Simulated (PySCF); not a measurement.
Predicted microwave data (PBE0/pcSseg-1 in PySCF (dipole) on a GFN2-xTB geometry, gas phase) for one isomer of C7H9N:

```
Rotational constants : A = 4776, B = 1499, C = 1257 MHz
Dipole components    : |μa| = 2.75 D, |μb| = 0.00 D, |μc| = 0.39 D
Inertial defect      : -40.98 u·Å²
κ                    : -0.86
```

**Question.** Which candidate fits, each taken in the one conformer that was computed?
A. `[CH3:1][NH:2][C@:3]12[CH:4]=[CH:5][C@H:6]1[CH:7]=[CH:8]2` with C1–N2–C3–C4 42°
B. `[CH2:1]=[C:2]=[C:3]=[C:4]([CH:5]=[CH2:6])[CH2:7][NH2:8]` with C3–C4–C5–C6 -173°, C3–C4–C7–N8 114°, C4–C7–N8–H -58° and -176°
C. `[CH2:1]=[CH:2]/[C:3]([CH3:4])=[C:5](/[CH3:6])[C:7]#[N:8]` with C1–C2–C3–C4 0°
D. `[CH3:1][CH2:2][c:3]1[cH:4][cH:5][n:6][cH:7][cH:8]1` with C1–C2–C3–C4 89°
E. `[CH2:1]=[CH:2][C@H:3]([CH3:4])/[CH:5]=[CH:6]/[C:7]#[N:8]` with C1–C2–C3–C4 -122°, C2–C3–C5–C6 -116°
F. `Cc1cccc(C)n1` (2,6-lutidine)

**Answer.** D. It is CCc1ccncc1, an asymmetric top, point group Cs. The candidates at the same level (rigid rotor, commonest isotopes):

```
               SMILES  A (MHz)  B (MHz)  C (MHz)  μa (D)  μb (D)  μc (D)  Δ (u·Å²)  point group                        rotor
CN[C@]12C=C[C@H]1C=C2     3660     2080     1692    0.33    0.52    0.73    -82.45           C1               asymmetric top
           CCc1ccncc1     4776     1499     1257    2.75    0.00    0.39    -40.98           Cs               asymmetric top
    C=C/C(C)=C(/C)C#N     2888     1653     1065    3.00    3.47    0.00     -6.28           Cs               asymmetric top
       C=C=C=C(C=C)CN     3644     1134    907.9    0.17    1.27    0.09    -27.82           C1               asymmetric top
         Cc1cccc(C)n1     3562     1931     1272    0.00    1.60    0.00     -6.26          C2v               asymmetric top
  C=C[C@H](C)/C=C/C#N     4099    956.0    828.4    4.62    0.72    0.92    -41.87           C1  near-prolate asymmetric top
```

`Cc1cccc(C)n1` has B 29 % too high; `CN[C@]12C=C[C@H]1C=C2` has B 39 % too high; `C=C/C(C)=C(/C)C#N` has A 40 % too low; `C=C[C@H](C)/C=C/C#N` has B 36 % too low; `C=C=C=C(C=C)CN` has C 28 % too low. In the right answer the mirror of this Cs structure is the ac plane, so μb vanishes by symmetry. No structure here is proved a minimum.

Cost: 6 timed runs behind this (PBE0/pcSseg-1 NMR shielding; inputs of 17 atoms) needed 19 to 30 s of wall time each (median 23 s), on one thread of Arm Neoverse V1 (where recorded). Some hosts were shared with other jobs.
